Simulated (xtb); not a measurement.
xtb input (GFN2-xTB):

```bash
xtb mol.xyz --gfn 2 --ohess tight --chrg 1 --uhf 0
```
mol.xyz:
```
9

C      2.09225026    -0.08316684    -0.23803189
C      0.95322027    -0.23043479    -0.00436660
C     -0.48273059    -0.44753431     0.21690509
O     -1.23228616     0.58356491    -0.31010237
H      3.16400386     0.11377728    -0.41212066
H     -0.63788481    -0.47046743     1.32578271
H     -0.82694926    -1.44486962    -0.19976081
H     -0.81622333     1.43720930    -0.08054140
H     -2.23423752     0.54732900    -0.31726144
```

Output:

```
-----------------------------------------------------------
     |                   =====================                   |
     |                           x T B                           |
     |                   =====================                   |
     |                         S. Grimme                         |
     |          Mulliken Center for Theoretical Chemistry        |
     |                    University of Bonn                     |
      -----------------------------------------------------------

   xtb is free software: you can redistribute it and/or modify it under
   the terms of the GNU Lesser General Public License as published by
   the Free Software Foundation, either version 3 of the License, or
   (at your option) any later version.

   xtb is distributed in the hope that it will be useful,
   but WITHOUT ANY WARRANTY; without even the implied warranty of
   MERCHANTABILITY or FITNESS FOR A PARTICULAR PURPOSE.  See the
   GNU Lesser General Public License for more details.

   Cite this work as:
   * C. Bannwarth, E. Caldeweyher, S. Ehlert, A. Hansen, P. Pracht,
     J. Seibert, S. Spicher, S. Grimme, WIREs Comput. Mol. Sci., 2020, 11,
     e01493. DOI: 10.1002/wcms.1493

   for GFN2-xTB:
   * C. Bannwarth, S. Ehlert and S. Grimme., J. Chem. Theory Comput., 2019,
     15, 1652-1671. DOI: 10.1021/acs.jctc.8b01176
   for GFN1-xTB:
   * S. Grimme, C. Bannwarth, P. Shushkov, J. Chem. Theory Comput., 2017,
     13, 1989-2009. DOI: 10.1021/acs.jctc.7b00118
   for GFN0-xTB:
   * P. Pracht, E. Caldeweyher, S. Ehlert, S. Grimme, ChemRxiv, 2019, preprint.
     DOI: 10.26434/chemrxiv.8326202.v1
   for GFN-FF:
   * S. Spicher and S. Grimme, Angew. Chem. Int. Ed., 2020, 59, 15665-15673.
     DOI: 10.1002/anie.202004239

   for ALPB and GBSA implicit solvation:
   * S. Ehlert, M. Stahn, S. Spicher, S. Grimme, J. Chem. Theory Comput.,
     2021, 17, 4250-4261. DOI: 10.1021/acs.jctc.1c00471

   for ddCOSMO and CPCM-X implicit solvation:
   * M. Stahn, S. Ehlert, S. Grimme, J. Phys. Chem. A,
     2023, XX, XXXX-XXXX. DOI: 10.1021/acs.jpca.3c04382

   for DFT-D4:
   * E. Caldeweyher, C. Bannwarth and S. Grimme, J. Chem. Phys., 2017,
     147, 034112. DOI: 10.1063/1.4993215
   * E. Caldeweyher, S. Ehlert, A. Hansen, H. Neugebauer, S. Spicher,
     C. Bannwarth and S. Grimme, J. Chem. Phys., 2019, 150, 154122.
     DOI: 10.1063/1.5090222
   * E. Caldeweyher, J.-M. Mewes, S. Ehlert and S. Grimme, Phys. Chem. Chem. Phys.
     2020, 22, 8499-8512. DOI: 10.1039/D0CP00502A

   for sTDA-xTB:
   * S. Grimme and C. Bannwarth, J. Chem. Phys., 2016, 145, 054103.
     DOI: 10.1063/1.4959605

   in the mass-spec context:
   * V. Asgeirsson, C. Bauer and S. Grimme, Chem. Sci., 2017, 8, 4879.
[...]
     #   Z          #   Z                                           value/Å
     1   6 C        2   6 C                                       1.1977377
     3   6 C        4   8 O                                       1.4989445 (max)
     3   6 C        6   1 H                                       1.0938751
     3   6 C        7   1 H                                       1.0935739
     4   8 O        8   1 H                                       0.9827954
     4   8 O        9   1 H                                       0.9807133 (min)

 * 4 distinct bonds (by element types)
Molecule has no symmetry elements
It seems to be the C1 point group

   Z      Z             #   av. dist./Å        max./Å        min./Å
   1 H    6 C           2     1.0937245     1.0938751     1.0935739
   6 C    6 C           1     1.1977377     1.1977377     1.1977377
   1 H    8 O           2     0.9817544     0.9827954     0.9807133
   6 C    8 O           1     1.4989445     1.4989445     1.4989445

           -------------------------------------------------
          |               Frequency Printout                |
           -------------------------------------------------
 projected vibrational frequencies (cm⁻¹)
eigval :       -0.00    -0.00    -0.00    -0.00     0.00     0.00
eigval :      162.98   192.01   300.60   466.72   676.46   706.37
eigval :      795.89   842.19   894.34   980.36  1042.65  1138.27
eigval :     1267.87  1350.91  1383.23  2273.94  2974.23  2990.36
eigval :     3241.51  3268.91  3365.65
 reduced masses (amu)
   1: 12.76   2: 10.27   3: 11.52   4: 11.09   5: 10.67   6: 11.26   7:  2.25   8: 10.76
   9:  9.84  10: 11.73  11:  2.46  12:  3.69  13:  9.98  14:  2.73  15:  6.47  16:  5.78
  17:  7.11  18:  2.17  19:  3.73  20:  2.14  21:  2.04  22: 10.96  23:  1.75  24:  1.77
  25:  1.84  26:  1.85  27:  2.61
 IR intensities (km·mol⁻¹)
   1: 28.83   2:  6.70   3: 14.85   4: 18.42   5:  1.62   6: 13.04   7: 96.42   8:  3.54
   9:  5.67  10:  1.31  11: 43.93  12: 11.24  13: 81.08  14:267.69  15: 83.01  16: 44.71
  17: 10.39  18: 34.28  19: 12.12  20:180.61  21: 24.52  22: 20.33  23:  1.42  24:  7.90
  25:144.38  26:151.09  27: 68.69
 Raman intensities (Ä⁴*amu⁻¹)
   1:  0.00   2:  0.00   3:  0.00   4:  0.00   5:  0.00   6:  0.00   7:  0.00   8:  0.00
   9:  0.00  10:  0.00  11:  0.00  12:  0.00  13:  0.00  14:  0.00  15:  0.00  16:  0.00
  17:  0.00  18:  0.00  19:  0.00  20:  0.00  21:  0.00  22:  0.00  23:  0.00  24:  0.00
  25:  0.00  26:  0.00  27:  0.00
 output can be read by thermo (or use thermo option).
 writing <g98.out> molden fake output.
 recommended (thermochemical) frequency scaling factor: 1.0
           -------------------------------------------------
          |             Thermodynamic Functions             |
           -------------------------------------------------

c1  symmetry found (for desy threshold:  0.10E+00) used in thermo

          ...................................................
          :                      SETUP                      :
          :.................................................:
          :  # frequencies                          21      :
          :  # imaginary freq.                       0      :
          :  linear?                             false      :
          :  only rotor calc.                    false      :
          :  symmetry                               c1      :
          :  rotational number                       1      :
          :  scaling factor                  1.0000000      :
          :  rotor cutoff                   50.0000000 cm⁻¹ :
          :  imag. cutoff                  -20.0000000 cm⁻¹ :
          :.................................................:

    mode    ω/cm⁻¹     T·S(HO)/kcal·mol⁻¹    T·S(FR)/kcal·mol⁻¹   T·S(vib)
   ------------------------------------------------------------------------
       1    162.98    -0.74982 ( 99.12%)    -0.70614 (  0.88%)    -0.74944
       2    192.01    -0.65840 ( 99.54%)    -0.65763 (  0.46%)    -0.65840
   ------------------------------------------------------------------------

   temp. (K)  partition function   enthalpy   heat capacity  entropy
                                   cal/mol     cal/K/mol   cal/K/mol   J/K/mol
 298.15  VIB   5.15                 1518.965     11.551      8.352
         ROT  0.373E+05              888.752      2.981     23.902
         INT  0.192E+06             2407.717     14.532     32.254
         TR   0.417E+27             1481.254      4.968     38.029
         TOT                        3888.9713    19.5004    70.2834   294.0656

       T/K    H(0)-H(T)+PV         H(T)/Eh          T*S/Eh         G(T)/Eh
   ------------------------------------------------------------------------
Note: The following floating-point exceptions are signalling: IEEE_UNDERFLOW_FLAG IEEE_DENORMAL
normal termination of xtb
    298.15    0.619747E-02    0.752612E-01    0.333939E-01    0.418673E-01
   ------------------------------------------------------------------------

         :::::::::::::::::::::::::::::::::::::::::::::::::::::
         ::                  THERMODYNAMIC                  ::
         :::::::::::::::::::::::::::::::::::::::::::::::::::::
         :: total free energy         -12.427416370705 Eh   ::
         ::.................................................::
         :: total energy              -12.469283705382 Eh   ::
         :: zero point energy           0.069063754490 Eh   ::
         :: G(RRHO) w/o ZPVE           -0.027196419813 Eh   ::
         :: G(RRHO) contrib.            0.041867334677 Eh   ::
         :::::::::::::::::::::::::::::::::::::::::::::::::::::

optimized geometry written to: xtbopt.xyz

           -------------------------------------------------
          | TOTAL ENERGY              -12.469283705382 Eh   |
          | TOTAL ENTHALPY            -12.394022480660 Eh   |
          | TOTAL FREE ENERGY         -12.427416370705 Eh   |
          | GRADIENT NORM               0.000277877857 Eh/α |
          | HOMO-LUMO GAP               5.762380643790 eV   |
           -------------------------------------------------

------------------------------------------------------------------------
------------------------------------------------------------------------
 total:
 SCF:
 ANC optimizer:
 analytical hessian:
```
